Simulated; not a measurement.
A made-up structure of CH₅BOSi, closed shell:

B1  (0.688, 1.971, -0.851)
O2  (0.298, 0.965, 0.210)
C3  (-0.141, -0.462, -0.124)
Si4  (-0.647, -1.779, 1.187)
H5  (1.051, 3.183, -0.419)
H6  (0.654, 1.616, -2.147)
H7  (-0.154, -0.732, -1.315)
H8  (-0.654, -1.489, 2.813)
H9  (-1.094, -3.273, 0.646)
(Å)

It is relaxed with PBE-D4/def2-SVP and then PBE0-D4/def2-TZVP. Atoms count as bonded within 1.22 times the sum of their covalent radii (H–H: 0.88 Å). The end point is not checked to be a true minimum.

Task: Does its bonding change? (A judgement: the text doesn't fix the answer.)

Result: The calculation gives: No: no bond forms or breaks.

Where it ends: The first stage lowers the energy by 1.99 eV in 5 steps. It ends as CH₅BOSi ([BH2][O][CH][SiH2]):
```
atom    x (Å)    y (Å)    z (Å)
  B1   0.6139   1.7595  -0.7594
  O2   0.2660   0.8616   0.1873
  C3  -0.1260  -0.4128  -0.1109
 Si4  -0.5776  -1.5888   1.0597
  H5   0.9385   2.8417  -0.3733
  H6   0.5840   1.4433  -1.9173
  H7  -0.1375  -0.6535  -1.1741
  H8  -0.5842  -1.3288   2.5112
  H9  -0.9772  -2.9223   0.5768
```

Labels in which every atom is bracketed show which atoms are joined, not bond orders.

For scale, one of the runs: PBE0-D4/def2-TZVP relaxation, 160 basis functions, launched by `dft run in.yaml --threads 2 --pin off --events-out ev --progress --plain --max-ram 4352MiB`. Hardware: 2 CPU threads of an Arm Neoverse V1, shared host. Wall time about 30 s.
